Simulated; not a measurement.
Z-matrix (Å, degrees):
```
C
C 1 1.531
H 1 1.094 2 111.2
H 1 1.093 2 111.6 3 -119.0
H 1 1.093 2 112.3 3 120.4
Ga 2 1.969 1 115.6 3 60.6
Sn 2 2.142 1 110.2 3 -172.1
H 2 1.098 1 111.2 3 -60.5
H 6 1.570 2 119.6 1 8.0
H 6 1.573 2 119.3 1 -173.4
F 7 1.935 2 103.0 1 44.7
H 7 1.709 2 114.8 1 -67.3
H 7 1.706 2 115.5 1 158.1
```

Total charge 0; spin multiplicity 1. Sn: def2 effective core potential.

(1) List the PBE0/def2-TZVPP orbital energies in eV (the Gaussian-basis code of the program). (Estimate.)

Results:

(1) The program gave: Occupied: -10147.21, -1253.10, -1109.29, -1109.17, -1109.16, -672.18, -278.73, -278.30, -151.35, -140.33, -104.39, -104.06, -104.05, -95.02, -94.93, -94.91, -31.40, -28.75, -28.73, -28.64, -28.64, -28.27, -23.50, -23.33, -23.32, -23.21, -23.16, -21.24, -17.29, -14.32, -12.95, -12.17, -11.63, -11.00, -10.81, -10.57, -10.40, -9.15, -8.81, -8.56, -7.68. Lowest empty: -1.94, -0.19, 0.04, 0.61, 1.16, 1.35, 1.54, 2.01.
